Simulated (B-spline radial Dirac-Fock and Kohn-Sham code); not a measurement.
## Ac⁷⁵⁺: scattering cross sections and density moments

System: the Ac⁷⁵⁺ ion, configuration 1s2 2s2 2p6 3s2 3p2.

Method: configuration-average Dirac-Fock orbitals. Computed with an atomic code on a B-spline grid.

| Property | Result |
| --- | --- |
| Sum of ⟨r⟩ | 1.046 bohr |
| Sum of ⟨r²⟩ | 0.1261 bohr² |
| Sum of ⟨1/r⟩ | 480.90 per bohr |
| Langevin diamagnetic susceptibility | -0.0999 × 10⁻⁶ cm³/mol |
| Lamb shielding (α²/3)Σ⟨1/r⟩ | 8536 ppm |

Coherent scattering is the Thomson cross section weighted by f₀², without anomalous dispersion; incoherent scattering is Klein-Nishina weighted by S. The Lamb formula is the non-relativistic shielding expression. Electron correlation is left out. A dash stands where the photon energy is too low for the impulse approximation behind that column.

| hν (keV) | coherent (b) | incoherent (b) | incoherent per electron (b) |
| --- | --- | --- | --- |
| 5 | 129.0 | – | – |
| 10 | 125.0 | – | – |
| 20 | 111.3 | – | – |
| 30 | 94.56 | – | – |
| 50 | 66.00 | 2.390 | 0.171 |
| 100 | 31.64 | 3.555 | 0.254 |
| 200 | 11.40 | 4.086 | 0.292 |
| 500 | 2.451 | 3.594 | 0.257 |

Incoherent scattering overtakes coherent scattering between 200 and 500 keV.
